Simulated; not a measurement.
Program: an electronic-structure code.

input.yaml

```yaml
crystal:
  lattice:
    - [7.926408, 0.0, 0.0]
    - [0.0, 7.926408, 0.0]
    - [0.0, 0.0, 7.926408]
  atoms:
    - { symbol: O, position: [0.43188786, 0.24007098, -0.01497474] }
    - { symbol: C, position: [0.46460903, 0.19255833, 0.11930371] }
    - { symbol: S, position: [0.50928621, 0.12906334, 0.29974985] }
    - { symbol: O, position: [0.3504099, 0.8958239, 0.80740043] }
    - { symbol: C, position: [0.26690767, 0.88378442, 0.68821076] }
    - { symbol: S, position: [0.15471718, 0.86768536, 0.52766494] }
    - { symbol: O, position: [0.70093405, 0.91792792, 0.63814911] }
    - { symbol: C, position: [0.76982934, 0.95371421, 0.76206388] }
    - { symbol: S, position: [0.86325757, 1.00327882, 0.92763637] }
    - { symbol: O, position: [1.00957757, 0.20812824, 0.23376391] }
    - { symbol: C, position: [0.98734991, 0.262468, 0.36780304] }
    - { symbol: S, position: [0.95939532, 0.33547172, 0.54767976] }
    - { symbol: O, position: [0.1759879, 0.52658046, 0.8400267] }
    - { symbol: C, position: [0.2001501, 0.55604048, 0.98104676] }
    - { symbol: S, position: [0.2312777, 0.59739677, 1.17057488] }
    - { symbol: O, position: [0.64289192, 0.60519046, -0.03020116] }
    - { symbol: C, position: [0.677683, 0.63494845, 0.10866429] }
    - { symbol: S, position: [0.72312588, 0.67492152, 0.29546151] }
basis:
  ecutwfc: 500.0
kpoints:
  mp_grid: { grid: [1, 1, 1] }
hamiltonian:
  xc: r2scan
  dispersion: d3bj
scf:
  occupations: { method: fermi_dirac, width: 0.05 }
  lower_state_search: "off"
  max_iter: 5
md:
  timestep: 1.5
  n_steps: 20
  ensemble: nve
  temperature: 700.0
  initial_velocities: maxwell_boltzmann
  seed: 217282
```

Command:

```bash
$ dft run input.yaml --threads 1 --pin off --max-ram 3072MiB --backend cpu --events-out ev --progress --plain --runs-dir out
```

Question: What does the program answer?

Answer: The run did not converge.

```
[...]
Error: did not converge after 5 iterations: dr2 = 2.67e-4 (threshold 1.80e-8), under the density mixer `msr1`, which `scf.mixing.algorithm: auto` chose by the deck's other keys (type `scf.mixing.algorithm: msr1` to keep it); raise `scf.max_iter`, which need not help a stalled SCF, or adjust the mixing (`scf.mixing`) or, under a smearing, its width (`scf.occupations.width`, in either direction: another width is another result); this run sums exchange and correlation on more points than the dense …
```

Time and hardware: the r2SCAN-D3(BJ) dynamics run behind this (18 atoms in its input) lasted 24 s of wall time on one thread of Intel Xeon Platinum 8488C (Sapphire Rapids), with a peak memory of 1.1 GiB. The host was shared with other jobs. The program was a development build.
